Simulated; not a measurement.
Input:

Input:
```yaml
crystal:
  periodic: [false, false, false]
  atoms:
    - {symbol: Sn, position_ang: [-0.00000000, -0.00000000, -0.00000000]}
    - {symbol: H, position_ang: [0.62512032, -0.47874728, 1.49682175]}
    - {symbol: H, position_ang: [-0.36569028, 1.62694844, -0.28241660]}
    - {symbol: H, position_ang: [-0.25943004, -1.14820116, -1.21440515]}
basis:
  gaussian:
    orbitals: def2-TZVP
hamiltonian:
  xc: {name: PBE}
total_charge: 1
relax: {f_tol: 0.003, max_steps: 100}
```

Q: What final total energy does it print?

A: -215.74864 Eh (PBE/def2-TZVP). The basis has 68 functions.
